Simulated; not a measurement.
Results of a calculation; reference values are marked as such.
B4+, configuration 2s1 (not the ground configuration).

Code: a radial shooting solver on a logarithmic mesh with Libxc functionals. Model: non-relativistic Kohn-Sham, LDA (Slater exchange, Perdew-Wang correlation), spin-polarised, spherical densities, point nucleus; open shells are filled with parallel spins first.

Energy parts (hartree):
total: -3.11690
kinetic: 3.10241
electron-nucleus: -6.22761
Hartree: 0.37666
exchange-correlation: -0.36837

Orbitals (lengths in bohr, moments of r in powers of bohr; <r^-3> diverges for s and p1/2; r(max) is where P^2 peaks):
orbital  occ.  eigenvalue (hartree)  r(max)  <r^2>  <r^4>  <r^-3>
2s up       1              -2.85820   1.045  1.671  4.552       -

The highest occupied level is 2s up at -77.776 eV. The spin density at the nucleus is 4.945 e/bohr^3 (2s 4.945), a Fermi contact field of 259 T. Spin moment in Bohr magnetons: 1. Summed over all electrons, <r^2> = 1.671 bohr^2, which gives a Langevin (diamagnetic) susceptibility term of -1.32 x 10^-6 cm^3/mol.

The run behind this took 0.02 s (wall time) on one thread (processor not recorded).
